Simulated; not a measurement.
Reactions of BH6SbSi, SMILES `[BH2][SbH][SiH3]`.

Program: an electronic-structure code. Geometries: PBE0-D4/def2-TZVP. ΔE: electronic, gas phase. CBS: MP2 limit from def2 TZ/QZ plus the TZ coupled-cluster correction, frozen cores. Double bonds are as drawn, so ΔE can hold a change between cis and trans. DFT in def2-TZVPP. Elements past krypton have def2 core potentials. For Br, Sb outer-core shells are correlated without core-valence functions, which leaves a few kJ/mol of doubt a bond. Scalar relativity is left out up to krypton. One conformer a species, not always the lowest.

```
                                                               reaction  r2SCAN-D4 (kcal/mol)  PBE0-D4 (kcal/mol)  CCSD(T)/CBS(def2) (kcal/mol)
                 `[BH2][SbH][SiH3]` + `CNBN` → `BNBNC` + `[SiH3][SbH2]`                 -24.9               -24.4                         -24.3
`[BH2][SbH][SiH3]` + `NC/N=C/[SiH3]` → `[SiH3][SbH][SiH3]` + `B/C=N/CN`                 -11.4               -12.3                         -10.1
     `[BH2][SbH][SiH3]` + `OC[SiH2]Br` → `BOC[SiH2]Br` + `[SiH3][SbH2]`                 -31.5               -30.3                         -30.5
      `[BH2][SbH][SiH3]` + `FC[SiH2]F` → `[F][SbH][SiH3]` + `B[SiH2]CF`                  35.5                35.3                          37.5
             `[BH2][SbH][SiH3]` + `CB(N)N` → `BNB(C)N` + `[SiH3][SbH2]`                 -28.1               -27.5                         -27.0
```

Largest T1 diagnostic: 0.015, for `[BH2][SbH][SiH3]`.

Wall times of runs on species here (7 to 13 atoms): PBE0-D4/def2-TZVPP single point (14 runs), 1.4 to 4.5 s each; PBE0-D4/def2-TZVP vibrational analysis (11 runs), 48 s to 2.9 min each. They ran on 2 to 4 threads of various AMD EPYC, Arm Neoverse and Intel Xeon processors (where recorded). Some hosts were shared, so the times are rough. The program was a development build.
